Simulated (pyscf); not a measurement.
# Hydrogen shift: `[O]=[Ga][OH]` -> `[O]=[Ga][OH]`

Gas phase, singlet surface, charge 0. Bonds broken: O1–H4. Bonds formed: O3–H4. Single points on ωB97X-D3(BJ)/def2-SVP structures (PySCF, gas phase). Correlated levels are frozen-core, on RHF or UHF. ΔMP2 is the change of the MP2 total energy from the triple- to the quadruple-zeta basis.

Transition state (Å):

```xyz
4

O     -0.8589    -0.1146     0.4934
Ga    -2.0286    -1.2757     1.0549
O     -2.2181    -1.9941    -0.5198
H     -1.3270    -0.9589    -0.4739
```

One imaginary mode, 2202i cm⁻¹; descent along it reached the two sides named.

```csv
bond,change,reactant side (Å),saddle,product side
O1–H4,breaks,0.965,1.367,3.9
O3–H4,forms,3.9,1.367,0.965
```

Electronic energies relative to the reactant's lowest minimum found (eV):

| level | barrier | reaction energy | reverse barrier |
|---|---|---|---|
| ωB97X-D3(BJ)/def2-TZVP | 3.70 | 0.00 | 3.70 |
| PBE/def2-TZVP | 3.11 | 0.00 | 3.11 |
| r²SCAN/def2-TZVP | 3.33 | 0.00 | 3.33 |
| B3LYP-D3(BJ)/def2-TZVP | 3.46 | 0.00 | 3.46 |
| PBE0-D3(BJ)/def2-TZVP | 3.49 | 0.00 | 3.49 |
| M06-2X/def2-TZVP | 3.62 | 0.00 | 3.62 |
| ωB97M-D3(BJ)/def2-TZVP | 3.62 | 0.00 | 3.62 |
| HF/def2-TZVP | 4.50 | 0.00 | 4.50 |
| MP2/def2-QZVPP | 3.42 | 0.00 | 3.42 |
| CCSD/def2-TZVPP | 3.74 | 0.00 | 3.74 |
| CCSD(T)/def2-TZVPP | 3.49 | 0.00 | 3.49 |
| CCSD(T)/def2-TZVPP + ΔMP2(QZVPP) | 3.45 | 0.00 | 3.45 |

With CCSD(T)/def2-TZVPP + ΔMP2(QZVPP) energies and thermal terms (ideal gas, 1 atm, RRHO with modes under 100 cm⁻¹ raised to 100, one conformer, R ln 2 for chiral ones without a mode under 150 cm⁻¹), in eV:

```tsv
T (K)	ΔH‡	ΔG‡	ΔH	ΔG
298	3.32	3.35	0.00	0.00
600	3.30	3.39	0.00	0.00
900	3.27	3.44	0.00	0.00
1200	3.26	3.50	0.00	0.00
```

At the saddle there is also a short Ga–H contact that neither side keeps, so another atom assists the step. This is the saddle that the search found; another between the same sides may lie lower. One closed-shell reference is unstable to symmetry breaking; treat the single-reference values with care. The CCSD(T) − MP2 part came from the unnamed code, without density fitting, on the same reference. The frozen core leaves the outer d or s,p core shells of the metals and heavy elements correlated in the MP2 and CC values, and def2-TZVPP describes them poorly, which can shift differences by a few kcal/mol. Elements up to Kr have no core potential and no relativistic terms here.
